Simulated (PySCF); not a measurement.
Metal–ligand bonds in Cd(OH)1–Y. Isolated molecules, 0 K electronic values unless said otherwise. One relaxed conformer stands for each flexible species; it need not be the lowest. Multiplicities are imposed; where one is given, others were not computed. Strings in code marks are SMILES.

Computed with TPSSh-D3(BJ)/def2-TZVP // TPSS-D3(BJ)/def2-SVP (PySCF). All candidates: neutral, multiplicity 1. 

* **HOMO–LUMO gap**: 5.00 eV
* **HOMO**: -6.41 eV
* **LUMO**: -1.40 eV

Q: Say which member has these values.
(A) [Cd(OH)(N(CH3)2)]
(B) [Cd(OH)(SH)]
(C) [Cd(OH)(F)]
(D) [Cd(OH)(NH2)]

A: D, [Cd(OH)(NH2)]. The others give [Cd(OH)(N(CH3)2)]: 3.71 eV, -5.11 eV, -1.41 eV; [Cd(OH)(SH)]: 4.80 eV, -6.68 eV, -1.88 eV; [Cd(OH)(F)]: 5.21 eV, -7.54 eV, -2.33 eV
